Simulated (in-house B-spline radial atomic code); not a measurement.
# Ionising neutral americium with different functionals

Computed with a B-spline radial code for spherical atoms: scalar-relativistic (spin-free X2C) Hamiltonian, Fermi nucleus of rms radius 5.9048 fm, spin-polarised at highest spin, spherical fractional occupations for the functionals, and exact exchange of hybrids averaged over the configuration. The ionisation energy is the difference of two self-consistent energies, [Rn] 5f7 7s2 → [Rn] 5f7 7s1, without Breit or QED terms; ε is the level of the shell that loses the electron (its least bound occupied spin orbital). There is no spin-orbit coupling in this Hamiltonian.

| method | rung | ΔSCF (eV) | -ε(7s) (eV) |
| --- | --- | --- | --- |
| PBE0 | global hybrid | 5.68 | 4.09 |
| B3LYP | global hybrid | 5.97 | 4.07 |
| TPSSh | global hybrid | 5.59 | 3.72 |
| BHandHLYP | global hybrid | 5.74 | 4.55 |
| r2SCAN0 | global hybrid | 5.49 | 4.11 |
| B97-1 | global hybrid | 6.04 | 4.01 |
| HSE06 | range-separated hybrid | 5.70 | 3.78 |
| wB97X | range-separated hybrid | ? | ? |
| CAM-B3LYP | range-separated hybrid | 5.90 | 5.00 |
| LC-wPBE | range-separated hybrid | ? | ? |

Q: What does LC-wPBE give?

A: ΔSCF 5.50 eV, and -ε(7s) = 5.70 eV.

Q: What does wB97X give?

A: ΔSCF 6.16 eV, and -ε(7s) = 5.84 eV.

Q: Among the functionals, which spreads more, the ΔSCF values or the orbital energies?

A: The orbital energies: ΔSCF values span about 0.67 eV and the orbital energies 2.12 eV.

Q: How do they compare with the NIST value?

A: NIST lists 5.974 eV (measured, ground level to ground level). Errors run from -0.49 to +0.19 eV; B3LYP is closest (-0.01 eV), but part of that can be cancellation, since the calculations leave out spin-orbit coupling, Breit-QED terms, multiplet and fine-structure energies.

Cost: 10 timed runs behind this needed 1.3 to 13 s of wall time each (median 1.9 s), on one thread (processor not recorded).
